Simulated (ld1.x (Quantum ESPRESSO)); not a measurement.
# protactinium (Pa): excitation energies, all-electron against TM semilocal

- Element: Pa
- Generator: ld1.x (Quantum ESPRESSO) 7.5
- Type: norm-conserving Troullier–Martins (semilocal form)
- Functional: LDA (PZ)
- Relativity: scalar-relativistic
- Frozen core: [Xe] 4f14 5d10 6s2
- Valence charge: 11
- Reference configuration: 5f2 6p6 6d1 7s2 7p0
- Partial waves: 7s (bound): rc 3.70 bohr; 6p (bound): rc 2.85 bohr; 5f (bound): rc 1.15 bohr; 6d (bound): rc 4.20 bohr
- Local potential: the d channel
- Core correction: a·sin(br)/r model core inside 1.05 bohr

Energies are relative to the spin-unpolarised reference configuration 5f2 6p6 6d1 7s2 7p0; without spin polarisation the order of configurations can differ from experiment. Spin-polarised rows fill each open shell by Hund’s rule, majority spin first.

| valence configuration | charge | ΔE all-electron (eV) | error AE − PS (meV) |
| --- | --- | --- | --- |
| 5f2 6p6 6d1 7s1 7p0 | +1 | 6.806 | -6.1 |
| 5f2 6p6 6d1 7s0 7p0 | +2 | 18.923 | -28 |
| 5f2 6p6 6d0 7s0 7p0 | +3 | 37.015 | -12 |
| 5f3 6p6 6d0 7s2 7p0 | 0 | 0.802 | -90 |
| 5f1 6p6 6d1 7s2 7p0 | +1 | 7.491 | -14 |
| 5f3 6p6 6d0 7s1 7p0 | +1 | 7.166 | -172 |
| 5f1 6p6 6d2 7s2 7p0 | 0 | 1.039 | -42 |
| 5f2 6p6 6d1 7s2 7p0 (spin-polarised) | 0 | -0.681 | +31 |
| 5f2 6p6 6d1 7s1 7p0 (spin-polarised) | +1 | 5.643 | +31 |

Cost: the calculation behind this took 3.3 s of wall time on one thread (processor not recorded).
